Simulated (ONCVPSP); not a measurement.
## Pseudopotential generation for lithium (Li): ONCV, PBE, scalar-relativistic.

Li (Z = 3), optimised norm-conserving Vanderbilt (ONCV), made with ONCVPSP 4.0.1 (PBE, scalar-relativistic). Core [He], reference 2s1. Waves: 2s: rc 2.25 bohr, ncon 4, nbas 7, qcut 2.4 1/bohr, 3 projectors, debl 3.2 Ha; p scattering state at 0.08 Ha: rc 1.95 bohr, ncon 5, nbas 9, qcut 5 1/bohr, 3 projectors, debl 0.5 Ha. Local part: polynomial inside 1.50 bohr (lpopt 5, dvloc0 4 Ha). Core correction: Teter function, fcfact 4.75, rcfact 1.6.

(1) Estimate the cutoffs (Ha) at which the residual kinetic energy of the hardest occupied pseudo-wave falls to 1 and 0.1 mHa per electron.

(2) What does a ghost test show?

(3) Tests: 2s0.5; 2s0 2p1. Which has the largest error in its energy relative to the reference configuration, and how large is it?

## Answers

(1) 2.1 Ha and 4.0 Ha. The cutoffs count occupied waves only; projector 3 of the s channel, the hardest unoccupied one, needs 42 Ha at the loose tolerance.

(2) No bound ghost flagged; GHOST(+) flags only above 600 eV.

(3) 2s0.5, with +5.2 meV (all-electron minus pseudo) on +2.05 eV.

Run time: the ONCVPSP run behind this needed 2.6 s of wall time on one thread (processor not recorded). Launch command: `oncvpsp.x < Li.dat > Li.out`.
